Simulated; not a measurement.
Ho+, configuration [Xe] 4f11 5f1 (not the ground configuration). Calculated with a radial shooting solver on a logarithmic mesh with Libxc functionals: scalar-relativistic Kohn-Sham, SCAN, spin-polarised, spherical densities, finite nucleus; open shells are filled with parallel spins first (spin-orbit coupling, left out, can overturn this in heavy ions); meta-GGA in the generalised Kohn-Sham scheme; Fermi nuclear charge, rms radius 5.2022 fm.

Radial electron density D(r) = 4 pi r^2 rho(r):

r (bohr)  D(r) (e/bohr)  spin D(r)
0.002417          19.25  0.0000732
0.003382          30.38   0.000112
0.004733          45.51   0.000159
0.006623          63.48   0.000198
0.009268          80.33   0.000193
0.01287           89.56  0.0000833
0.018             87.42  -0.000191
0.02519           80.14  -0.000607
0.03525           85.90   -0.00103
0.04933           109.6   -0.00142
0.06848           119.4  -0.000813
0.09583           98.02     0.0140
0.1341            94.43      0.112
0.1876            106.6      0.511
0.2626            68.83       1.53
0.3645            48.42       3.04
0.5101            57.19       3.93
0.7138            34.51       3.21
0.9988            16.55       1.84
1.398             9.833      0.657
1.956             3.726      0.131
2.715            0.6769     0.0186
3.799           0.07392     0.0244
5.316           0.07984     0.0777
7.439            0.1378      0.138
10.41            0.1046      0.105
14.45           0.02331     0.0233
20.22         0.0008209   0.000821

D(r) has 5 maxima, at r = 0.0143, 0.0637, 0.179, 0.486, 7.99 bohr, and minima at 0.0273, 0.116, 0.345, 4.35 bohr, inside which lie 1.92, 11.08, 29.48, 65.03 electrons.

Time and hardware: the run behind this took 0.3 s of wall time on one thread (processor not recorded).
